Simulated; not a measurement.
Starting geometry of a relaxation: H7Si3 (intended: SMILES [SiH2][SiH2][SiH3]), all coordinates scaled by 0.88.

```xyz
10

Si     1.8480     0.4383     0.1118
Si     0.1950    -0.5882    -0.3701
Si    -1.5478     0.1386     0.3824
H      3.0278    -0.0368    -0.1124
H      1.9432     1.6927    -0.1647
H      0.0261    -0.8106    -1.6430
H      0.4001    -1.7857     0.0947
H     -2.4780    -0.7509     0.4536
H     -2.0227     1.1032    -0.3286
H     -1.3918     0.5992     1.5762
```
Charge 0, spin multiplicity 2.

**Question.** Does this structure survive relaxation with PBE0/def2-TZVP, unrestricted, and what comes out?

**Answer.** After 18 energy evaluations the energy has fallen by 114.7 kcal/mol and the intended bonds are there. The end point (C1): minimum.

Final geometry:
```xyz
10

Si     2.0615     0.5767     0.1199
Si     0.2456    -0.7997    -0.3457
Si    -1.7227     0.1813     0.4567
H      3.3904     0.0378    -0.2806
H      1.9094     1.9724    -0.3748
H      0.1075    -1.0636    -1.8087
H      0.4666    -2.1071     0.3331
H     -2.8993    -0.6756     0.1490
H     -1.9232     1.5113    -0.1789
H     -1.6358     0.3661     1.9299
```

At the end point <S²> = 0.75. Bonds are judged by distance (1.2 times the sum of covalent radii, 1.32 for bridging hydrogen, 1.5 where pieces are held stiffly; atoms across a flat four-ring of two O, N, S or halogen bridges, and doubly bridged s-block atoms, are not joined).
